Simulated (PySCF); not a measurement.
## How the electrostatic solvation energy scales with the dielectric constant

System: H5FGeN2 (SMILES [NH2][GeH]([NH2])[F]), singlet, at a GFN2-xTB geometry. Level: PBE/6-31G run with PySCF. Sums are taken with unrounded values, so a last digit can differ.

IEF-PCM at a fixed geometry gives E(solvent) - E(gas) = -10.58 kcal/mol in water (ε = 78.3553). Other solvents: chloroform (ε = 4.7113), n-hexane (ε = 1.8819).

### Question
Estimate the other solvents by scaling with f(ε) = (ε - 1)/(2ε + 1) (Onsager, for a dipole).

### Answer
f = 0.4905 for water; each estimate is -10.58 × f(ε)/0.4905.
| solvent | f(ε) | estimate (kcal/mol) | IEF-PCM run (kcal/mol) |
|---|---|---|---|
| chloroform | 0.3561 | -7.68 | -7.53 |
| n-hexane | 0.1851 | -3.99 | -3.83 |
The scaling leaves out higher multipoles, the cavity's shape and the solute's polarisation. Cavity and dispersion terms are in neither column.
